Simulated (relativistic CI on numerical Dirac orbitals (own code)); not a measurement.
## Line list: Forbidden lines, Hs XLII

Method of calculation: Dirac-Coulomb-Breit CI, orbitals from a KLI potential per configuration, a model potential for QED, unscaled Slater integrals (own radial code, finite nucleus).

Configuration list (outside the closed core [Kr] 4d10): 4f¹⁴5s²5p⁵, 4f¹⁴5s5p⁶, 4f¹⁴5s²5p⁴5d, 4f¹⁴5s²5p⁴5f, 4f¹⁴5s5p⁵5d, 4f¹⁴5s²5p⁴5g, 4f¹⁴5s5p⁵5f, 4f¹⁴5s²5p³5d5f, 4f¹⁴5s5p⁵5g, 4f¹⁴5s²5p⁴6s, 4f¹³5s²5p⁶, 4f¹⁴5p⁶5d, 4f¹⁴5s5p⁴5d², 4f¹⁴5s²5p⁴6p, 4f¹⁴5p⁶5f, 4f¹⁴5s²5p³5f6s, 4f¹⁴5p⁶6s, 4f¹⁴5s5p⁴5d6s, 4f¹⁴5s²5p⁴6d, 4f¹⁴5s5p⁵6s, 4f¹³5s²5p⁵5d, 4f¹⁴5s²5p³5f5g, 4f¹⁴5p⁶5g, 4f¹⁴5s5p⁴5d5g, 4f¹⁴5p⁵5d², 4f¹⁴5p⁴5d³, 4f¹⁴5p⁴5d²5f, 4f¹⁴5p⁴5d²5g, 4f¹⁴5s²5p³5d6s, 4f¹⁴5s²5p²5d²6s, 4f¹⁴5s²5p²5d5f6s, 4f¹⁴5s5p³5d²6s, 4f¹⁴5s²5p²5d5g6s, 4f¹⁴5s5p³5d5f6s, 4f¹⁴5s²5p³6s², 4f¹⁴5s²5p²5d6s², 4f¹⁴5s²5p²5f6s², 4f¹⁴5s5p³5d6s², 4f¹⁴5s²5p²5g6s², 4f¹⁴5s5p³5f6s². Double excitations out of closed p, d and f shells are left out; levels of such configurations are missing from the list, as are those of other unlisted configurations, and high levels can miss mixing partners. These lack a partner that the ground configuration has and come out too high: 4f¹⁴5s²5p⁴6s, 4f¹³5s²5p⁶, 4f¹⁴5s²5p⁴6p, 4f¹⁴5s²5p⁴6d, 4f¹³5s²5p⁵5d.

```csv
λ vac (nm),Lower,Upper,Type,A (s⁻¹),gf,Branching (%)
2.4071,4f¹⁴5s²5p⁴5d ²F7/2 [5],4f¹⁴5s5p⁴5d² ²H11/2 [227],E2,1.30e+09,1.35e-03,n/a
2.4195,4f¹⁴5s²5p⁴5d ⁴D5/2 [3],4f¹⁴5s5p⁴5d² ⁴G9/2 [220],E2,1.04e+09,9.16e-04,n/a
2.5024,4f¹⁴5s²5p⁴5d ²F7/2 [5],4f¹⁴5s5p⁴5d² ⁴G11/2 [201],E2,3.89e+08,4.39e-04,n/a
2.5295,4f¹⁴5s²5p⁴5d ⁴F9/2 [8],4f¹⁴5s5p⁴5d² ⁴H13/2 [242],E2,5.93e+08,7.97e-04,n/a
2.5502,4f¹⁴5s²5p⁴5d ⁴D5/2 [3],4f¹⁴5s5p⁴5d² ²D3/2 [194],E2,7.08e+08,2.76e-04,n/a
2.5928,4f¹⁴5s²5p⁴5d ²F7/2 [5],4f¹⁴5s5p⁴5d² ²G7/2 [191],E2,7.87e+08,6.34e-04,n/a
2.6050,4f¹⁴5s²5p⁴5d ²D3/2 [6],4f¹⁴5s5p⁴5d² ⁴P1/2 [193],E2,1.03e+09,2.09e-04,n/a
2.6472,4f¹⁴5s²5p⁴5d ²D3/2 [6],4f¹⁴5s5p⁴5d² ⁴F5/2 [188],E2,8.78e+08,5.54e-04,n/a
2.6683,4f¹⁴5s²5p⁴5d ⁴D5/2 [3],4f¹⁴5s5p⁴5d² ⁴F9/2 [175],E2,6.15e+08,6.56e-04,n/a
2.6685,4f¹⁴5s²5p⁴5d ²F7/2 [7],4f¹⁴5s5p⁴5d² ⁴G11/2 [201],E2,1.08e+09,1.38e-03,n/a
2.6703,4f¹⁴5s²5p⁴5d ⁴F9/2 [8],4f¹⁴5s5p⁴5d² ⁴H13/2 [202],E2,1.02e+09,1.53e-03,n/a
2.6762,4f¹⁴5s²5p⁴5d ⁴D3/2 [2],4f¹⁴5s5p⁴5d² ⁴F7/2 [169],E2,6.01e+08,5.16e-04,n/a
2.6770,4f¹⁴5s²5p⁴5d ²F7/2 [5],4f¹⁴5s5p⁴5d² ⁴F9/2 [175],E2,9.44e+08,1.01e-03,n/a
2.6846,4f¹⁴5s²5p⁴5d ²F7/2 [7],4f¹⁴5s5p⁴5d² ⁶D9/2 [200],E2,4.07e+08,4.40e-04,n/a
2.7098,4f¹⁴5s²5p⁴5d ⁴F9/2 [8],4f¹⁴5s5p⁴5d² ⁶G11/2 [196],E2,4.79e+08,6.33e-04,n/a
2.9429,4f¹⁴5s²5p⁴5d ²F7/2 [5],4f¹⁴5s²5p⁴5g ⁴H11/2 [98],E2,4.74e+08,7.39e-04,11.1
3.0819,4f¹⁴5s²5p⁴5d ⁴D5/2 [3],4f¹⁴5s²5p³5d5f ²F7/2 [87],E2,7.82e+08,8.91e-04,n/a
3.0855,4f¹⁴5s²5p⁴5d ⁴D5/2 [3],4f¹⁴5s²5p³5d5f ²G9/2 [86],E2,1.02e+09,1.45e-03,n/a
3.0944,4f¹⁴5s²5p⁴5d ²D3/2 [6],4f¹⁴5s²5p³5d5f ²P1/2 [93],E2,9.32e+08,2.68e-04,n/a
3.1064,4f¹⁴5s²5p⁴5d ²D3/2 [6],4f¹⁴5s²5p³5d5f ²D3/2 [92],E2,8.24e+08,4.77e-04,n/a
3.1411,4f¹⁴5s²5p⁴5d ²F7/2 [7],4f¹⁴5s²5p³5d5f ⁴G11/2 [109],E2,7.43e+08,1.32e-03,n/a
3.1487,4f¹⁴5s²5p⁴5d ⁴F9/2 [8],4f¹⁴5s²5p³5d5f ⁴G11/2 [109],E2,6.03e+08,1.08e-03,n/a
3.1663,4f¹⁴5s²5p⁴5d ⁴F9/2 [8],4f¹⁴5s²5p⁴5g ⁴H13/2 [104],E2,8.10e+08,1.71e-03,3.7
5.8554,4f¹⁴5s²5p⁴5d ⁴D7/2 [24],4f¹⁴5s²5p⁴5d ²D5/2 [142],M1,5.80e+07,1.79e-04,4.7
5.8667,4f¹⁴5s²5p⁴5d ²F7/2 [7],4f¹⁴5s²5p⁴5d ²F7/2 [35],M1,6.98e+06,2.88e-05,10.6
5.8932,4f¹⁴5s²5p⁴5d ⁴F9/2 [8],4f¹⁴5s²5p⁴5d ²F7/2 [35],M1,2.34e+07,9.75e-05,35.6
5.9850,4f¹⁴5s²5p⁴5d ²F5/2 [29],4f¹⁴5s²5p⁴5d ²D5/2 [142],M1,3.67e+07,1.18e-04,3.0
6.0169,4f¹⁴5s²5p⁴5d ²F7/2 [7],4f¹⁴5s²5p⁴5d ²G9/2 [30],M1,6.40e+06,3.47e-05,10.5
6.0169,4f¹⁴5s²5p⁴5d ²F7/2 [7],4f¹⁴5s²5p⁴5d ²G9/2 [30],E2,8.31e+06,4.51e-05,13.7
6.0270,4f¹⁴5s²5p⁴5d ²F7/2 [7],4f¹⁴5s²5p⁴5d ²F5/2 [29],M1,4.38e+07,1.43e-04,29.2
6.0448,4f¹⁴5s²5p⁴5d ⁴F9/2 [8],4f¹⁴5s²5p⁴5d ²G9/2 [30],E2,1.21e+07,6.63e-05,19.9
6.0448,4f¹⁴5s²5p⁴5d ⁴F9/2 [8],4f¹⁴5s²5p⁴5d ²G9/2 [30],M1,2.79e+07,1.53e-04,45.9
6.0588,4f¹⁴5s²5p⁴5d ⁴D5/2 [3],4f¹⁴5s²5p⁴5d ²G7/2 [18],M1,4.74e+06,2.09e-05,7.8
6.0588,4f¹⁴5s²5p⁴5d ⁴D5/2 [3],4f¹⁴5s²5p⁴5d ²G7/2 [18],E2,6.98e+06,3.07e-05,11.4
6.0952,4f¹⁴5s²5p⁵ ²P°3/2 [1],4f¹⁴5s²5p⁵ ²P°1/2 [12],E2,3.23e+07,3.60e-05,28.5
6.0952,4f¹⁴5s²5p⁵ ²P°3/2 [1],4f¹⁴5s²5p⁵ ²P°1/2 [12],M1,6.84e+07,7.62e-05,60.3
6.1037,4f¹⁴5s²5p⁴5d ²F7/2 [5],4f¹⁴5s²5p⁴5d ²G7/2 [18],E2,1.33e+07,5.94e-05,21.8
6.1037,4f¹⁴5s²5p⁴5d ²F7/2 [5],4f¹⁴5s²5p⁴5d ²G7/2 [18],M1,2.89e+07,1.29e-04,47.3
6.1644,4f¹⁴5s²5p⁴5d ²F7/2 [7],4f¹⁴5s²5p⁴5d ⁴D7/2 [24],M1,2.06e+07,9.37e-05,23.3
6.1936,4f¹⁴5s²5p⁴5d ⁴F9/2 [8],4f¹⁴5s²5p⁴5d ⁴D7/2 [24],E2,1.13e+07,5.18e-05,12.8
6.1936,4f¹⁴5s²5p⁴5d ⁴F9/2 [8],4f¹⁴5s²5p⁴5d ⁴D7/2 [24],M1,2.76e+07,1.27e-04,31.2
6.2182,4f¹⁴5s²5p⁴5d ²D5/2 [10],4f¹⁴5s²5p⁴5d ²F7/2 [35],M1,7.34e+06,3.41e-05,11.2
6.2182,4f¹⁴5s²5p⁴5d ²D5/2 [10],4f¹⁴5s²5p⁴5d ²F7/2 [35],E2,1.20e+07,5.55e-05,18.2
6.3986,4f¹⁴5s²5p⁴5d ²D5/2 [10],4f¹⁴5s²5p⁴5d ²F5/2 [29],M1,2.35e+07,8.67e-05,15.7
6.8777,4f¹⁴5s²5p⁴5d ²D5/2 [13],4f¹⁴5s²5p⁴5d ⁴D7/2 [24],M1,1.81e+07,1.03e-04,20.5
```

Terms are leading LS components. Brackets give the number of a level in order of energy, since labels repeat. The list gives strong lines, with weight on those to low levels, among the lowest 400 of 8548 levels, so that lines to higher ones, which can be the strongest, are missing. Levels whose partners in the same complex of configurations lie outside the list can be far off, and so can their lines. Rates are taken at the computed energies, electric ones in the length gauge.

At this charge energies of transitions that change n are usually good to better than 1 %, and those within a shell (Δn = 0) to a few per cent.

LS names give the leading component of a level, which can be under half, so a name can repeat, a term be missing and a line seem to break the LS rules.

The run behind this took 14 s of wall time on one thread of Intel Xeon Platinum 8488C (Sapphire Rapids). The host was shared with other jobs, which can slow a run.
